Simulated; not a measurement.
# Abstraction of Br: AlHBr2 + C2H7Si → AlHBr + C2H7BrSi

Species: AlHBr2 `[Br][AlH][Br]`, singlet; C2H7Si `CC[SiH2]`, doublet; AlHBr `[AlH][Br]`, doublet; C2H7BrSi `CC[SiH2]Br`, singlet. A radical takes Br: the energy is the difference in strength between the Al–Br bond broken and the Si–Br bond made.

Shapes, held fixed at every level: PBE0-D4/def2-TZVP. Flexible molecules stand in one conformer, not always the lowest. Programs: an electronic-structure code. The zero-point and thermal change to 298 K, harmonic and unscaled (PBE0-D4/def2-TZVP), is +1.1 kJ/mol.

| level | kind | ΔH(298 K) (kJ/mol) | less CCSD(T)/def2-SVP |
| --- | --- | --- | --- |
| MP2/def2-SVP | perturbation theory | +37.8 | -1.6 |
| MP2/def2-TZVPP | perturbation theory | +24.7 | -14.7 |
| HF/def2-SVP | Hartree–Fock | +38.5 | -0.9 |
| r2SCAN-D4/def2-TZVPP | meta-GGA | +26.0 | -13.4 |
| PBE0-D4/def2-TZVPP | global hybrid | +21.1 | -18.3 |
| B2PLYP/def2-TZVPP | double hybrid | +24.8 | -14.6 |
| CCSD(T)/def2-SVP | coupled cluster or CI | +39.4 | 0.0 |

The highest level, CCSD(T)/def2-SVP, gives ΔH(298 K) = +39.4 kJ/mol; the levels span +21.1 to +39.4. The column of differences is taken from that level and isn't an error. No measured value is set beside it here. Open shells run unrestricted. Relativity is left out for Br. Outer-core shells of Br are correlated, in sets that cover them unevenly.

Cost: 24 timed runs behind this (inputs of 3 to 11 atoms) took 1.9 s to 1.9 min of wall time each (median 4.5 s), on 2 to 4 threads of AMD EPYC 7R13 or Intel Xeon Platinum 8581C (where recorded). Some hosts were shared with other jobs. The program was a development build.
